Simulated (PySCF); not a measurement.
A series of related molecules.

All values: CAM-B3LYP/def2-SVPD (PySCF) at GFN2-xTB geometries, gas phase, one conformer each. Core orbitals are frozen in the response; Δα² is half the sum of the squared differences of the principal polarisabilities.

**Question.** Rank by mean static polarisability, lowest first.
A. `O[Si@]1(O[SiH3])OCCS1`
B. `O[Si]1(O)SCCS1`
C. `CO[Si]1(O)SCCS1`
D. `C1S[Si](O[SiH3])(O)SC=1`

**Answer.** B (13.48 Å³), A (14.35 Å³), C (15.26 Å³), D (16.72 Å³).

**Question.** Rank by polarisability anisotropy Δα, highest first.
A. `[OH:1][Si:2]1([OH:3])[S:4][CH2:5][CH2:6][S:7]1` with H–O1–Si2–O3 -21°, O1–Si2–O3–H 179°, O1–Si2–S4–C5 -122°, Si2–S4–C5–C6 34°, S4–C5–C6–S7 -60°, C5–C6–S7–Si2 48°
B. `[CH3:1][O:2][Si:3]1([OH:4])[S:5][CH2:6][CH2:7][S:8]1` with C1–O2–Si3–O4 -30°, O2–Si3–O4–H -176°, O2–Si3–S5–C6 -102°, Si3–S5–C6–C7 -46°, S5–C6–C7–S8 61°, C6–C7–S8–Si3 -39°
C. `[OH:1][Si:2]1([O:3][SiH3:4])[S:5][CH:6]=[CH:7][S:8]1` with H–O1–Si2–O3 179°, O1–Si2–O3–Si4 21°

**Answer.** C (4.49 Å³), B (3.66 Å³), A (3.02 Å³).

All values together:

```tsv
SMILES	formula	μ (D)	HOMO (eV)	LUMO (eV)	α (Å³)	Δα (Å³)	electrons	α per electron (Å³)
O[Si@]1(O[SiH3])OCCS1	C2H8O3SSi2	0.80	-8.21	0.34	14.35	3.03	88	0.163
CO[Si]1(O)SCCS1	C3H8O2S2Si	1.17	-8.15	0.60	15.26	3.66	88	0.173
O[Si]1(O)SCCS1	C2H6O2S2Si	1.41	-8.22	0.49	13.48	3.02	80	0.168
O[Si]1(O[SiH3])SC=CS1	C2H6O2S2Si2	0.61	-7.47	0.45	16.72	4.49	94	0.178
```

Conformers: `[OH:1][Si@:2]1([O:3][SiH3:4])[O:5][CH2:6][CH2:7][S:8]1` with H–O1–Si2–O3 -54°, O1–Si2–O3–Si4 49°, O1–Si2–O5–C6 -104°, Si2–O5–C6–C7 -38°, O5–C6–C7–S8 46°, C6–C7–S8–Si2 -30°; `[CH3:1][O:2][Si:3]1([OH:4])[S:5][CH2:6][CH2:7][S:8]1` with C1–O2–Si3–O4 -30°, O2–Si3–O4–H -176°, O2–Si3–S5–C6 -102°, Si3–S5–C6–C7 -46°, S5–C6–C7–S8 61°, C6–C7–S8–Si3 -39°; `[OH:1][Si:2]1([OH:3])[S:4][CH2:5][CH2:6][S:7]1` with H–O1–Si2–O3 -21°, O1–Si2–O3–H 179°, O1–Si2–S4–C5 -122°, Si2–S4–C5–C6 34°, S4–C5–C6–S7 -60°, C5–C6–S7–Si2 48°; `[OH:1][Si:2]1([O:3][SiH3:4])[S:5][CH:6]=[CH:7][S:8]1` with H–O1–Si2–O3 179°, O1–Si2–O3–Si4 21°.

Timing: 4 timed runs behind this (TDDFT CAM-B3LYP/def2-SVPD; inputs of 13 to 16 atoms) needed 36 s to 2 min of wall time each, on one thread of AMD EPYC 9R45 or Arm Neoverse N1. The hosts were shared, so the times are rough.
